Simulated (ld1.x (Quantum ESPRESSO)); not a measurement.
**Ra (Z = 88): what ld1.x (Quantum ESPRESSO) 7.5 does with a changed input**

Command:

```bash
ld1.x < Ra.in > Ra.out
```

Input:

```
&input
   title='Ra', zed=88., rel=2, dft='PZ', iswitch=3,
   config='[Rn] 5f-2 6d0 7s2 7p0', rel_dist='average',
   nld=7, rlderiv=4.30, eminld=-5.0, emaxld=5.0, deld=0.02
 /
 &inputp
   pseudotype=3, tm=.true., lloc=-1,
   nlcc=.false.,
   file_pseudopw='Ra.UPF', file_wfcaegen='ae.wfc', file_wfcncgen='nc.wfc', file_beta='beta', file_chi='chi', file_wfcusgen='us.wfc'
 /
7
6S  1  0   2.00   0.00  2.10  2.45  0.0
7S  2  0   2.00   0.00  2.10  2.45  0.0
6P  2  1   6.00   0.00  2.70  3.05  0.0
7P  3  1   0.00   0.00  2.70  3.05  0.0
6D  3  2   0.00   0.00  3.50  3.95  0.0
6D  3  2   0.00   3.95  3.50  3.95  0.0
5F  4  3  -2.00   0.30  3.10  3.40  0.0
 &test
   configts(1)='6s2 6p6 6d0 7s2 7p0'
 /
```

This is an input that runs to its end, with one change: rcloc left out although the local part is a smoothed all-electron potential. The unchanged file is no sound one. A Bessel basis up to 400 Ry misses an occupied level by 0.72 Ry, so cutoffs and ghosts were not judged. Its overlap operator is not positive definite in a basis up to 400 Ry (lowest eigenvalue p1/2 -0.24, p3/2 -0.17), so the file is unfit for use: the generalised eigenproblem breaks down once the basis is large enough, and its test numbers describe a broken file. The potential misses its own reference levels by up to 1.2 eV, so it is not fit for use.

Q: How does the run end?

A: The program refuses the input: "ld1_readin: rcloc must be positive".

```
Program LD1 v.7.5

 %%%%%%%%%%%%%%%%%%%%%%%%%%%%%%%%%%%%%%%%%%%%%%%%%%%%%%%%%%%%%%%%%%%%%%%%%%%%%%
     Error in routine ld1_readin (1):
     rcloc must be positive
 %%%%%%%%%%%%%%%%%%%%%%%%%%%%%%%%%%%%%%%%%%%%%%%%%%%%%%%%%%%%%%%%%%%%%%%%%%%%%%

     stopping ...
```
